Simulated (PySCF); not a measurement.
The vertical singlet excitations below were computed for one of the candidates. Theory: TDDFT B3LYP/def2-SVPD, vertical, gas phase, core orbitals frozen in the response in PySCF 2.14.0, density-fitted response routines. Geometries: GFN2-xTB, one conformer each.

```csv
state,E (eV),f,"main configurations (H = HOMO, L = LUMO)"
S1,6.85,0.0032,H→L (98%)
S2,7.37,0.020,H→L+1 (96%)
S3,7.60,0.0074,"H-1→L (61%), H-2→L (38%)"
S4,7.81,0.020,"H-2→L (58%), H-1→L (36%)"
S5,8.10,0.0004,"H-1→L+1 (57%), H→L+2 (25%), H-2→L+1 (13%)"
S6,8.14,0.021,"H→L+2 (69%), H-1→L+1 (21%)"
S7,8.25,0.0044,"H-2→L+1 (76%), H-1→L+1 (19%)"
S8,8.30,0.0044,H-3→L (92%)
```

Problem. Which structure fits?
A. `FC(F)O[C@H]1CO[SiH2]O1`
B. `FC[SiH2]COC(F)(F)F`
C. `O=C(O)c1ccccc1`
D. `CO[Si@H](F)CC(F)(F)F`

Solution. A. Its S1 lies at 6.85 eV; the nearest of the others has S1 at 7.31 eV. S1 is HOMO→LUMO (98%). Löwdin shares by element: HOMO oxygen 48% or more, carbon 11% or more, silicon 11%, hydrogen 7% or more (atoms not listed hold the other 23%); LUMO silicon 41%, hydrogen 27% or more, oxygen 13% or more (atoms not listed hold the other 19%). At the same level the other candidates give, for their lowest levels:
- `O=C(O)c1ccccc1`: 4.85 eV (f 0.000); 4.97 eV (f 0.019); 5.48 eV (f 0.232); 6.38 eV (f 0.000); 6.50 eV (f 0.141); T1 3.85 eV; HOMO -7.50, LUMO -1.77 eV
- `FC[SiH2]COC(F)(F)F`: 7.31 eV (f 0.023); 7.53 eV (f 0.015); 7.77 eV (f 0.039); 8.04 eV (f 0.017); 8.16 eV (f 0.064); T1 6.81 eV; HOMO -8.51, LUMO -0.23 eV
- `CO[Si@H](F)CC(F)(F)F`: 7.77 eV (f 0.010); 8.12 eV (f 0.016); 8.23 eV (f 0.015); 8.40 eV (f 0.011); 8.60 eV (f 0.048); T1 7.56 eV; HOMO -8.78, LUMO 0.06 eV
Triplets come from the Tamm–Dancoff approximation.

Run times: 4 timed runs behind this (TDDFT B3LYP/def2-SVPD; inputs of 15 atoms) took 39 to 87 s of wall time each, on one thread of Intel Xeon Platinum 8259CL (where recorded). Some hosts were shared, so the times are rough.
